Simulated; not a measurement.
Reactions of `B[NH][GeH]([CH3])[F]`.

Calculated with an electronic-structure code (gas phase, PBE0-D4/def2-TZVP geometries, no zero-point term in ΔE). CCSD(T)/CBS is the MP2 limit (def2-TZVPP, def2-QZVPP) plus CCSD(T) − MP2 in def2-TZVPP, frozen cores. This one scheme is used for every species. Functionals use def2-TZVPP. B3LYP here is the variant with VWN-RPA as its local correlation; programs differ in this. For Ge outer-core shells are correlated without core-valence functions, which leaves a few kJ/mol of doubt a bond. Scalar relativity is left out up to krypton. One conformer a species, not always the lowest.

```
                                                                              reaction  B2PLYP (eV)  r2SCAN-D4 (eV)  MP2/CBS(def2) (eV)  B3LYP-D4 (eV)
                            `B[NH][GeH]([CH3])[F]` + H–F → `[CH3][GeH]([F])[F]` + `BN`        -0.69           -0.71               -0.51          -0.68
                                           `B[NH][GeH]([CH3])[F]` → `NB(F)[CH2][GeH3]`        -0.58           -0.70               -0.57          -0.63
                          `B[NH][GeH]([CH3])[F]` + NH₃ → `[CH3][GeH]([NH2])[F]` + `BN`        -0.08           -0.08               -0.04          -0.07
                           `B[NH][GeH]([CH3])[F]` + H₂O → `[CH3][GeH]([OH])[F]` + `BN`        -0.36           -0.37               -0.25          -0.34
                `B[NH][GeH]([CH3])[F]` + `CB(N)Cl` → `[CH3][GeH]([F])[Cl]` + `BNB(C)N`        -0.47           -0.49               -0.43          -0.51
  `B[NH][GeH]([CH3])[F]` + `N[SiH2][SiH3]` → `[CH3][GeH]([NH2])[F]` + `BN[SiH2][SiH3]`        -0.01           -0.01               -0.01          -0.01
                    `B[NH][GeH]([CH3])[F]` + `C#CCC` → `C#[C][GeH]([CH3])[F]` + `BNCC`         0.43            0.44                0.47           0.44
                                           `B[NH][GeH]([CH3])[F]` → `BNC` + `[F][GeH]`         2.00            2.20                2.36           1.86
`B[NH][GeH]([CH3])[F]` + `[SiH3]N[SiH3]` → `BN([SiH3])[SiH3]` + `[CH3][GeH]([NH2])[F]`         0.18            0.15                0.13           0.16
                `B[NH][GeH]([CH3])[F]` + `C[SiH2]C` → `[CH3][GeH2][F]` + `BN[SiH](C)C`        -0.27           -0.31               -0.29          -0.31
```

(1) Give the CCSD(T)/CBS values in the same order. (Best estimate.)

Largest T1 diagnostic: 0.014, for `[F][GeH]`.

## Answers

(1) The program gave: -0.54, -0.61, -0.04, -0.26, -0.44, -0.01, 0.43, 2.17, 0.14, -0.28 eV.

Wall-clock times of runs on species here (2 to 15 atoms): PBE0-D4/def2-TZVPP single point (24 runs), 0.15 to 7.5 s each on 2 to 4 threads; B3LYP-D4/def2-TZVPP single point (24 runs), 0.25 to 11 s each on 2 to 4 threads; CCSD(T)/def2-QZVPP single point (8 runs), 0.75 to 29 s each on 2 threads, plus one NVIDIA H100 GPU for 3 of the runs; PBE0-D4/def2-TZVP relaxation (24 runs), 0.76 to 78 s each on 2 to 4 threads; CCSD(T)/def2-TZVPP single point (24 runs), 0.25 s to 12 min each on 2 to 4 threads, plus one NVIDIA H100 GPU for 3 of the runs; PBE0-D4/def2-TZVP vibrational analysis (22 runs), 0.8 s to 4.8 min each on 2 to 4 threads. They ran on various AMD EPYC and Arm Neoverse processors (where recorded). Some hosts and some GPUs were shared, so the times are rough. The program was a development build.
